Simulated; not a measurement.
`C[CH](C)[Al]([OH])[OH]` + H–F → `[OH][Al]([OH])[F]` + `CCC`  (ligand exchange at the Al–C bond)

Calculated with an electronic-structure code (gas phase, PBE0-D4/def2-TZVP geometries, no zero-point term in ΔE). CCSD(T)/CBS is the MP2 limit (def2-TZVPP, def2-QZVPP) plus CCSD(T) − MP2 in def2-TZVPP, frozen cores. This one scheme is used for every species. Functionals use def2-TZVPP. B3LYP here is the variant with VWN-RPA as its local correlation; programs differ in this. Each species was taken in one conformer, which may not be the lowest.

`C[CH](C)[Al]([OH])[OH]`:

Z-matrix (Å, degrees):
```
C
C 1 1.529
H 1 1.097 2 111.0
H 1 1.095 2 111.4 3 -119.1
H 1 1.092 2 112.3 3 120.8
C 2 1.529 1 111.6 3 57.7
Al 2 1.955 1 112.8 3 -174.2
H 2 1.101 1 107.4 3 -59.7
H 6 1.097 2 111.0 1 -57.7
H 6 1.092 2 112.3 1 -178.5
H 6 1.095 2 111.4 1 61.3
O 7 1.698 2 118.7 1 26.4
O 7 1.698 2 118.6 1 -154.7
H 12 0.955 7 125.7 2 178.4
H 13 0.955 7 125.7 2 -178.4
```

H–F:

Z-matrix (Å, degrees):
```
F
H 1 0.920
```

`[OH][Al]([OH])[F]`:

Z-matrix (Å, degrees):
```
Al
O 1 1.680
F 1 1.647 2 120.7
O 1 1.680 2 118.5 3 180.0
H 2 0.955 1 122.9 3 0.0
H 4 0.955 1 122.9 2 -180.0
```

`CCC`:

Z-matrix (Å, degrees):
```
C
C 1 1.519
H 1 1.094 2 111.1
H 1 1.094 2 111.1 3 119.5
H 1 1.093 2 111.7 3 -120.3
C 2 1.519 1 112.7 3 -59.7
H 2 1.095 1 109.5 3 178.2
H 2 1.095 1 109.5 3 62.4
H 6 1.094 2 111.0 1 59.7
H 6 1.093 2 111.7 1 -180.0
H 6 1.094 2 111.1 1 -59.7
```

(1) Is it downhill or uphill in electronic energy at CCSD(T)/CBS, and by how much? (An estimate is asked.)

(2) What do these levels give: ωB97M-V, PBE0, B3LYP, CCSD/def2-TZVPP, HF/def2-QZVPP, HF/CBS(def2)? (Best estimate.)

Largest T1 diagnostic among the species: 0.012.

Results:

(1) The calculation gave: Downhill: ΔE = -200.2 kJ/mol.

(2) The calculation gave: ωB97M-V -200.1, PBE0 -199.6, B3LYP -214.5, CCSD/def2-TZVPP -207.0, HF/def2-QZVPP -234.6, HF/CBS(def2) -234.9 kJ/mol.

The D4 term adds +10.9 kJ/mol with B3LYP and +6.4 kJ/mol with PBE0; it sums over pairs of atoms, weighted by their polarisabilities, and B3LYP, whose exchange is more repulsive, gets the larger term. In def2-TZVPP, CCSD(T) changes the Hartree–Fock value by +30.5 kJ/mol (the triples alone add +5.0 kJ/mol) and MP2 changes it by +29.8 kJ/mol. From PBE to PBE0 (25 % exact exchange), in def2-TZVPP and without D4, ΔE moves by −4.1 kJ/mol.

Wall times of runs on species here (2 to 15 atoms): CCSD(T)/def2-QZVPP single point, 0.75 s on 2 threads; B97M-V/def2-TZVPP single point (3 runs), 0.45 to 9 s each on 2 threads; MP2/def2-QZVPP single point (3 runs), 11 to 22 s each on 2 threads, plus one NVIDIA H100 GPU for one of the runs; PBE0-D4/def2-TZVP vibrational analysis (3 runs), 1.2 s to 1.7 min each on 2 threads. The processor was AMD EPYC 7R13 (where recorded). Some hosts and some GPUs were shared with other jobs. The program was a development build.
